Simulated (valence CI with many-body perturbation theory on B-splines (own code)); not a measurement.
# E1 transitions of Rf⁹⁰⁺

Calculated by relativistic CI+MBPT: four valence electrons over a frozen Dirac-Fock core [Ne], a basis of 11 s, 11 p, 9 d, 7 f, 5 g, 2 h, 1 i functions for each j, with the one-electron correlation potential Σ1, the two-electron term Σ2, the three-electron term Σ3, Breit, model QED; selected CI, second order for the rest (own B-spline code, finite nucleus).

The last digits are not significant, and no measured levels were compared; by estimate large intervals hold to a few tenths of a per cent, small ones and those within an open d or f shell to about a per cent.

Lines 201 to 250 of 275 in falling wavelength, among levels below 382.34 Ry, chosen from the strongest by gf and those to the six lowest levels. Wavelengths and rates use the calculated energies. Electric multipoles are in the length gauge, E1 and E2 with the static RPA response of the core. Weak lines are less certain than strong ones. Lines between different terms over intervals too small for the method are left out, as are lines whose strength nearly cancels. The highest levels of a list are the least certain.

Levels are named by their leading jj configuration (3d3/2^4 stands for four electrons in 3d with j = 3/2), which in mixed levels can hold well under half, so a name can repeat and another be missing. Letters in brackets count levels of one name in rising energy.

```
λ vac (nm)                           Upper                   Lower   A (s⁻¹)  S (a.u.)
    0.5195          (3s^2 3p3/2 3d3/2) J=1  (3s^2 3p1/2 3p3/2) J=1  1.20e+14  2.48e-02
    0.5187          (3s^2 3p3/2 3d3/2) J=2  (3s^2 3p1/2 3p3/2) J=1  3.72e+13  1.28e-02
    0.5187          (3s^2 3p1/2 3d3/2) J=1      (3s^2 3p1/2^2) J=0  1.38e+14  2.85e-02
    0.5185      (3s 3p1/2 3d3/2^2) J=1 [b]  (3s 3p1/2^2 3d3/2) J=1  9.08e+13  1.87e-02
    0.5185          (3s^2 3d3/2 3d5/2) J=1  (3s^2 3p1/2 3d5/2) J=2  1.13e+14  2.33e-02
    0.5173      (3s 3p1/2 3d3/2^2) J=2 [b]  (3s 3p1/2^2 3d3/2) J=1  2.51e+13  8.59e-03
    0.5157  (3s 3p1/2 3p3/2 3d3/2) J=2 [e]  (3s 3p1/2^2 3p3/2) J=2  3.81e+13  1.29e-02
    0.5140  (3s 3p1/2 3p3/2 3d3/2) J=1 [d]  (3s 3p1/2^2 3p3/2) J=2  9.26e+11  1.86e-04
    0.5108  (3s 3p1/2 3p3/2 3d3/2) J=2 [f]  (3s^2 3p1/2 3d3/2) J=2  5.14e+13  1.69e-02
    0.5097  (3s 3p1/2 3p3/2 3d3/2) J=2 [f]  (3s 3p1/2^2 3p3/2) J=1  1.12e+10  3.66e-06
    0.5031  (3s 3p1/2 3p3/2 3d3/2) J=2 [f]  (3s 3p1/2^2 3p3/2) J=2  1.90e+12  5.95e-04
    0.5017          (3s^2 3d3/2^2) J=0 [b]  (3s 3p1/2^2 3p3/2) J=1  1.10e+12  6.84e-05
    0.4660  (3s 3p1/2 3p3/2 3d5/2) J=2 [a]  (3s^2 3p1/2 3d3/2) J=2  6.22e+09  1.55e-06
    0.4651  (3s 3p1/2 3p3/2 3d5/2) J=2 [a]  (3s 3p1/2^2 3p3/2) J=1  8.04e+10  2.00e-05
    0.4635  (3s 3p1/2 3p3/2 3d5/2) J=3 [a]  (3s^2 3p1/2 3d3/2) J=2  5.59e+09  1.92e-06
    0.4608  (3s 3p1/2 3p3/2 3d5/2) J=3 [b]  (3s^2 3p1/2 3d3/2) J=2  1.30e+09  4.39e-07
    0.4599  (3s 3p1/2 3p3/2 3d5/2) J=1 [a]  (3s^2 3p1/2 3d3/2) J=2  1.12e+11  1.61e-05
    0.4595  (3s 3p1/2 3p3/2 3d5/2) J=2 [a]  (3s 3p1/2^2 3p3/2) J=2  4.41e+11  1.06e-04
    0.4591  (3s 3p1/2 3p3/2 3d5/2) J=1 [a]  (3s 3p1/2^2 3p3/2) J=1  5.36e+11  7.68e-05
    0.4585  (3s 3p1/2 3p3/2 3d5/2) J=2 [b]  (3s^2 3p1/2 3d3/2) J=2  5.05e+11  1.20e-04
    0.4577  (3s 3p1/2 3p3/2 3d5/2) J=2 [b]  (3s 3p1/2^2 3p3/2) J=1  2.96e+11  7.01e-05
    0.4572  (3s 3p1/2 3p3/2 3d5/2) J=3 [c]  (3s^2 3p1/2 3d3/2) J=2  3.27e+10  1.08e-05
    0.4572  (3s 3p1/2 3p3/2 3d5/2) J=3 [a]  (3s 3p1/2^2 3p3/2) J=2  1.89e+11  6.25e-05
    0.4560  (3s 3p1/2 3p3/2 3d5/2) J=1 [b]  (3s^2 3p1/2 3d3/2) J=2  3.21e+09  4.51e-07
    0.4554          (3s^2 3p3/2 3d5/2) J=2  (3s^2 3p1/2 3p3/2) J=2  2.09e+11  4.86e-05
    0.4552  (3s 3p1/2 3p3/2 3d5/2) J=1 [b]  (3s 3p1/2^2 3p3/2) J=1  1.20e+11  1.68e-05
    0.4545  (3s 3p1/2 3p3/2 3d5/2) J=3 [b]  (3s 3p1/2^2 3p3/2) J=2  3.33e+09  1.08e-06
    0.4537  (3s 3p1/2 3p3/2 3d5/2) J=1 [a]  (3s 3p1/2^2 3p3/2) J=2  9.42e+09  1.30e-06
    0.4533          (3s^2 3p3/2 3d5/2) J=2  (3s^2 3p1/2 3p3/2) J=1  4.60e+09  1.06e-06
    0.4530  (3s 3p1/2 3p3/2 3d5/2) J=2 [c]  (3s^2 3p1/2 3d3/2) J=2  1.98e+10  4.54e-06
    0.4526  (3s 3p1/2 3p3/2 3d5/2) J=3 [d]  (3s^2 3p1/2 3d3/2) J=2  2.08e+08  6.65e-08
    0.4525  (3s 3p1/2 3p3/2 3d5/2) J=1 [c]  (3s^2 3p1/2 3d3/2) J=2  2.91e+10  3.99e-06
    0.4523  (3s 3p1/2 3p3/2 3d5/2) J=2 [b]  (3s 3p1/2^2 3p3/2) J=2  4.85e+11  1.11e-04
    0.4522  (3s 3p1/2 3p3/2 3d5/2) J=2 [c]  (3s 3p1/2^2 3p3/2) J=1  1.76e+11  4.02e-05
    0.4517  (3s 3p1/2 3p3/2 3d5/2) J=1 [c]  (3s 3p1/2^2 3p3/2) J=1  4.66e+10  6.36e-06
    0.4511  (3s 3p1/2 3p3/2 3d5/2) J=3 [c]  (3s 3p1/2^2 3p3/2) J=2  7.26e+11  2.30e-04
    0.4511      (3s 3p1/2 3p3/2 3d5/2) J=0  (3s 3p1/2^2 3p3/2) J=1  1.96e+12  8.89e-05
    0.4507          (3s^2 3p3/2 3d5/2) J=3  (3s^2 3p1/2 3p3/2) J=2  5.78e+09  1.83e-06
    0.4498  (3s 3p1/2 3p3/2 3d5/2) J=1 [b]  (3s 3p1/2^2 3p3/2) J=2  3.25e+11  4.38e-05
    0.4496  (3s 3p1/2 3p3/2 3d5/2) J=2 [d]  (3s^2 3p1/2 3d3/2) J=2  1.04e+10  2.33e-06
    0.4488  (3s 3p1/2 3p3/2 3d5/2) J=2 [d]  (3s 3p1/2^2 3p3/2) J=1  1.64e+11  3.65e-05
    0.4477          (3s^2 3p3/2 3d5/2) J=1  (3s^2 3p1/2 3p3/2) J=2  3.14e+11  4.18e-05
    0.4470  (3s 3p1/2 3p3/2 3d5/2) J=2 [c]  (3s 3p1/2^2 3p3/2) J=2  6.31e+10  1.39e-05
    0.4465  (3s 3p1/2 3p3/2 3d5/2) J=3 [d]  (3s 3p1/2^2 3p3/2) J=2  1.43e+10  4.38e-06
    0.4464  (3s 3p1/2 3p3/2 3d5/2) J=1 [c]  (3s 3p1/2^2 3p3/2) J=2  1.19e+10  1.57e-06
    0.4457          (3s^2 3p3/2 3d5/2) J=1  (3s^2 3p1/2 3p3/2) J=1  1.75e+10  2.30e-06
    0.4441          (3s^2 3d3/2 3d5/2) J=3  (3s^2 3p1/2 3d3/2) J=2  3.19e+07  9.64e-09
    0.4437  (3s 3p1/2 3p3/2 3d5/2) J=2 [d]  (3s 3p1/2^2 3p3/2) J=2  2.92e+11  6.29e-05
    0.4420          (3s^2 3d3/2 3d5/2) J=2  (3s^2 3p1/2 3d3/2) J=2  4.74e+10  1.01e-05
    0.4412          (3s^2 3d3/2 3d5/2) J=2  (3s 3p1/2^2 3p3/2) J=1  2.87e+10  6.09e-06
```

Cost: the run behind this needed 3 min (wall time) on one thread of Arm Neoverse V2. The host was shared with other jobs.
